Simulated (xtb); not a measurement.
Cl₂In (SMILES [Cl][In+][Cl]), charge +1, singlet, geometry from GFN2-xTB (such geometries of metal compounds can be far from the true shape); xtb with GFN2-xTB with ALPB(water).

Starting point, a job that works:

xtb was given this input:
```
$ xtb mol.xyz --gfn 2 --chrg 1 --uhf 0 --alpb water --json

# file mol.xyz
3

In     0.00000000     0.00000000     0.00000000
Cl     0.00000000     0.00000000     2.29969147
Cl    -0.00000000    -0.00000000    -2.29969147
```

It converges to -10.01917 Eh.

Edit:
```diff
-$ xtb mol.xyz --gfn 2 --chrg 1 --uhf 0 --alpb water --json
+$ xtb mol.xyz --gfn 2 --chrg 1 --uhf 1 --alpb water --json
```

Problem. What does the program do after this edit?

Solution. --uhf was given the multiplicity, not the number of unpaired electrons. The program accepts it and gives the same energy as the correct input, -10.01917 Eh, so here the slip does no harm.

Edit:
```diff
 3
-
```

Problem. Predict the outcome of the edited job.

Solution. The XYZ file lacks its comment line. The program stops before any SCF cycle: `-1- Error: Atom number missmatch in xyz file`.

Edit:
```diff
-Cl     0.00000000     0.00000000     2.29969147
+Cl    0.00000000    0.00000000    0.34495372
```

Problem. What does the program do after this edit?

Solution. Atom 2 was placed far too close to atom 1. The run ends without an error, but with the wrong result: 861.05280 Eh against -10.01917 Eh for the correct input (871.07 Eh). Signs: gap 4.41 eV in place of 2.22 eV; gradient norm 3784.822 Eh/bohr in place of 0.002 Eh/bohr.

Edit:
```diff
-Cl     0.00000000     0.00000000     2.29969147
+CI    0.00000000    0.00000000    2.29969147
```

Problem. What does the program do after this edit?

Solution. The element symbol of atom 2 was typed as CI. The program stops before any SCF cycle: `-1- Error: Cannot map symbol to atomic number`.
